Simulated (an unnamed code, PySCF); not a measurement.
Caution: the restricted solution is unstable towards spin-unrestricted or complex orbitals, so a lower solution exists and this singlet may not be the ground state. This singlet lies 0.59 eV above the relaxed triplet at the level B3LYP/cc-pVTZ // B3LYP-D3(BJ)/def2-TZVP (unnamed code); other levels give the other order.

B3LYP has the VWN-RPA correlation part, as in Gaussian. 

Cartesian coordinates (Å):
```xyz
14

C     -0.0236     1.4637    -1.0980
C      0.1867     0.7151     0.0366
C      0.7070     1.1537     1.2318
C     -0.1867    -0.7151    -0.0366
C     -1.4739    -1.0333     0.3292
C      0.7905    -1.5840    -0.4631
H      0.2205     2.5180    -1.1335
H     -0.4445     1.0082    -1.9815
H      0.8301     0.4688     2.0571
H      1.0073     2.1843     1.3740
H     -1.8324    -2.0548     0.3063
H     -2.1575    -0.2605     0.6463
H      0.6046    -2.6475    -0.5468
H      1.7719    -1.2165    -0.7219
```
Charge 0, spin multiplicity 1.

Q: What dipole moment, HOMO–LUMO gap, LUMO, total energy and HOMO does PySCF 2.14.0 with B3LYP-D3(BJ)/def2-TZVP give?

A: 
| Quantity | Value |
|---|---|
| dipole moment | 0.00 D |
| HOMO–LUMO gap | 1.60 eV |
| LUMO | -3.35 eV |
| total energy | -6351.61 eV |
| HOMO | -4.95 eV |
